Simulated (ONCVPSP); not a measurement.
# Building the ONCV potential for thorium (PBE, fully relativistic).

Input for ONCVPSP 4.0.1:

```
# ATOM AND REFERENCE CONFIGURATION
# atsym  z   nc   nv     iexc    psfile
  Th 90.00   14    3        4      upf
#
#   n    l    f
    1    0    2.00
    2    0    2.00
    2    1    6.00
    3    0    2.00
    3    1    6.00
    3    2   10.00
    4    0    2.00
    4    1    6.00
    4    2   10.00
    4    3   14.00
    5    0    2.00
    5    1    6.00
    5    2   10.00
    6    0    2.00
    6    1    6.00
    6    2    2.50
    7    0    1.50
#
# PSEUDOPOTENTIAL AND OPTIMIZATION
# lmax
    3
#
#   l,   rc,      ep,       ncon, nbas, qcut
    0    3.35    0.00    4    7    2.00
    1    2.65    0.00    4    9    4.90
    2    3.25    0.00    4    9    4.90
    3    2.55    0.18    4    9    4.90
#
# LOCAL POTENTIAL
# lloc, lpopt,  rc(5),   dvloc0
    4    3    2.00    2.00
#
# VANDERBILT-KLEINMAN-BYLANDER PROJECTORs
# l, nproj, debl
    0    2    0.90
    1    2    3.50
    2    3    1.60
    3    2    3.30
#
# MODEL CORE CHARGE
# icmod, fcfact, rcfact
    2    0.70    0.65
#
# LOG DERIVATIVE ANALYSIS
# epsh1, epsh2, depsh
   -2.00    5.00    0.02
#
# OUTPUT GRID
# rlmax, drl
    6.00    0.01
#
# TEST CONFIGURATIONS
# ncnf
    4
# nvcnf
#   n    l    f
    3
    6    1    6.00
    6    2    2.00
    7    0    2.00
#
    3
    6    1    6.00
    6    2    2.00
    7    0    1.00
#
    3
    6    1    6.00
    6    2    2.00
    7    0    0.00
#
    4
    6    1    6.00
    6    2    1.00
    7    0    2.00
    7    1    1.00
#
```

Command:

```bash
oncvpspr.x < Th.dat > Th.out
```

Resulting log (shortened: citation, most of the input echo, consistency checks and plot data are left out):

```
ONCVPSP  (Optimized Norm-Conservinng Vanderbilt PSeudopotential)
relativistic version 4.0.1

#   n    l    f        energy (Ha)
    1    0    2.00    -4.0356770D+03
    2    0    2.00    -7.4747419D+02
    2    1    6.00    -5.9383707D+02    -7.2006707D+02
    3    0    2.00    -1.8727337D+02
    3    1    6.00    -1.4595322D+02    -1.7486638D+02
    3    2   10.00    -1.2029473D+02    -1.2622381D+02
    4    0    2.00    -4.7058512D+01
    4    1    6.00    -3.4063857D+01    -4.1515222D+01
    4    2   10.00    -2.3833187D+01    -2.5210473D+01
    4    3   14.00    -1.1871082D+01    -1.2222178D+01
    5    0    2.00    -1.0340188D+01
    5    1    6.00    -6.5269255D+00    -8.2332867D+00
    5    2   10.00    -3.2005363D+00    -3.4516066D+00
    6    0    2.00    -1.6573727D+00
    6    1    6.00    -7.6621807D-01    -1.0523579D+00
    6    2    2.50    -9.5413949D-02    -1.1378653D-01
    7    0    1.50    -1.5513965D-01

Reference configufation results
  iterations    23
  all-electron total energy (Ha)   -2.65364971D+04

Begin loop to  construct optimized pseudo wave functions
and semi-local pseudopoentials for all angular momenta

   Wellstate for l =  0  n =  9 kap= -1
     eigenvalue =   0.7449
     asymptotic potential =   1.2449
     half-point radius =  7.7808

Calculating optimized projector #   1

 for l=   0

    Fraction of norm inside rc  0.305987
    Optimizing pswf for qcut=   2.00 a_B^-1,  ecut=   2.00 Ha
    Residual kinetic energy error=  2.27D-04 Ha
 ERROR pspot:  first pseudo wave function has node,          program will stop
 ERROR pspot: try changing psp parameters for this l
```

The run stopped because the optimised pseudo-wave of the first projector has a node, so the radial equation cannot be inverted for a potential.

The run took about 0.63 s on one core of a shared server CPU.
